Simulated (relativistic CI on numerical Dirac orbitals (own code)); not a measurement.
Calculated at this level of theory: Dirac-Coulomb-Breit CI, separate exchange-only KLI orbitals for each configuration, a model potential for QED, unscaled Slater integrals (own radial code, finite nucleus).

CI space (outside the closed core [Ar]): 3d¹⁰4s², 3d¹⁰4s4p, 3d¹⁰4p², 3d¹⁰4s4d, 3d¹⁰4s4f, 3d¹⁰4d², 3d¹⁰4f², 3d¹⁰4p4d, 3d¹⁰4p4f, 3d¹⁰4d4f, 3d¹⁰4s5s, 3d¹⁰4s5p, 3d¹⁰4s5d, 3d¹⁰4s5f, 3d¹⁰4s5g, 3d¹⁰4s6s, 3d⁹4s²4p, 3d¹⁰4s6p, 3d¹⁰4s6d, 3d¹⁰4s6f, 3d⁹4s²4d, 3d¹⁰4s7s, 3d⁹4s²4f, 3d⁹4s²5s, 3d⁹4s²5p, 3d⁹4s²5d. Double excitations out of closed p, d and f shells are left out; levels of such configurations are missing from the list, as are those of other unlisted configurations, and high levels can miss mixing partners. These lack a partner that the ground configuration has and come out too high: 3d⁹4s²4p, 3d⁹4s²4d, 3d⁹4s²4f, 3d⁹4s²5s, 3d⁹4s²5p.

At this charge energies of transitions that change n are usually good to better than 1 %, and those within a shell (Δn = 0) to a few per cent.

Outline of the computed level scheme of Rg LXXXII. Lowest level of each configuration: 3d¹⁰4s² ¹S0 at 0.00 eV; 3d¹⁰4s4p ³P°0 at 183.95 eV; 3d¹⁰4p² ³P0 at 417.13 eV; 3d¹⁰4s4d ³D1 at 1404.87 eV; 3d¹⁰4p4d ³F°2 at 1598.23 eV; 3d¹⁰4s4f ³F°2 at 1869.18 eV; 3d¹⁰4p4f ³G3 at 2071.02 eV; 3d¹⁰4d² ³F2 at 2823.04 eV.

Some strong electric-dipole decays among the lowest 45 levels: 3d¹⁰4d² ³P0 → 3d¹⁰4p4d ³D°1 (5.5e+13 s⁻¹); 3d¹⁰4p² ¹S0 → 3d¹⁰4s4p ¹P°1 (4.7e+13 s⁻¹); 3d¹⁰4s4d ³D2 → 3d¹⁰4s4p ³P°1 (3.8e+13 s⁻¹); 3d¹⁰4p4d ³D°1 → 3d¹⁰4p² ³P0 (3.7e+13 s⁻¹); 3d¹⁰4p4d ³F°3 → 3d¹⁰4s4d ³D2 (3.3e+13 s⁻¹); 3d¹⁰4s4p ¹P°1 → 3d¹⁰4s² ¹S0 (3.2e+13 s⁻¹); 3d¹⁰4d² ³F2 → 3d¹⁰4p4d ³F°2 (2.8e+13 s⁻¹); 3d¹⁰4d² ³P1 → 3d¹⁰4p4d ³P°2 (2.8e+13 s⁻¹).

LS names give the leading component of a level, which can be under half, so a name can repeat, a term be missing and a line seem to break the LS rules.

Cost: the run behind this needed 1.5 s (wall time) on one thread of Intel Xeon 6975P-C (Granite Rapids). The host was shared, so the time is rough.
